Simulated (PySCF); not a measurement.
Species: C₆H₇P.
Geometry (GFN2-xTB, Å), atoms numbered from 1 in this order:
```xyz
14
C6H7P angstrom
C      2.3011   -0.2990    0.2218
C      0.8026   -0.2508    0.1230
C      0.1975    0.9209   -0.2954
C     -1.1699    1.0954   -0.4255
C     -2.0812    0.0902   -0.1431
C     -1.7067   -1.1637    0.2883
P     -0.0783   -1.6962    0.5501
H      2.7549   -0.0938   -0.7478
H      2.6613    0.4538    0.9229
H      2.6355   -1.2772    0.5612
H      0.8421    1.7583   -0.5367
H     -1.5412    2.0539   -0.7603
H     -3.1357    0.3014   -0.2674
H     -2.4828   -1.8936    0.4869
```

The closed-shell SCF was solved with PySCF and density fitting under several settings on one GFN2-xTB geometry (grid level 2 and gas phase unless stated).

| settings | basis functions | SCF cycles | E (Eh) | HOMO (eV) | LUMO (eV) | dipole (D) |
| --- | --- | --- | --- | --- | --- | --- |
| PBE0/pcSseg-1 | 161 | 14 | -573.7381 | -6.98 | -1.37 | 1.63 |
| CAM-B3LYP/def2-SVPD | 200 | 13 | -573.7934 | -8.06 | -0.31 | 1.52 |
| B3LYP/aug-pcSseg-1, IEF-PCM acetone | 252 | 13 | -574.1887 | -6.78 | -1.62 | 2.32 |

Question: Estimate the row for these settings: BHandHLYP/Sadlej pVTZ.

Answer: 
| settings | basis functions | SCF cycles | E (Eh) | HOMO (eV) | LUMO (eV) | dipole (D) |
| --- | --- | --- | --- | --- | --- | --- |
| BHandHLYP/Sadlej pVTZ | 239 | 12 | -574.0827 | -7.64 | -0.51 | 1.62 |

Question: Over all rows, what range does the HOMO–LUMO gap span?

Answer: From 5.16 eV (B3LYP/aug-pcSseg-1, IEF-PCM acetone) to 7.75 eV (CAM-B3LYP/def2-SVPD). The functional of the narrowest has 20 % exact exchange, that of the widest range-separated exact exchange.

Question: And the dipole moment?

Answer: From 1.52 D (CAM-B3LYP/def2-SVPD) to 2.32 D (B3LYP/aug-pcSseg-1, IEF-PCM acetone); the largest is 1.53 times the smallest, and the median is 1.62 D.

Cycle counts include a coarse-grid stage where the run had one. The species at its GFN2-xTB geometry.

Wall-clock times with 14 atoms in the input: PBE0/pcSseg-1 NMR shielding, 20 s; TDDFT CAM-B3LYP/def2-SVPD, 74 s; B3LYP/aug-pcSseg-1 NMR shielding, 89 s; BHandHLYP/Sadlej pVTZ NMR shielding, 1.8 min. They ran on one thread of various Arm Neoverse and Intel Xeon processors. This isn't a like-for-like benchmark. The hosts were shared with other jobs, which can slow a run.
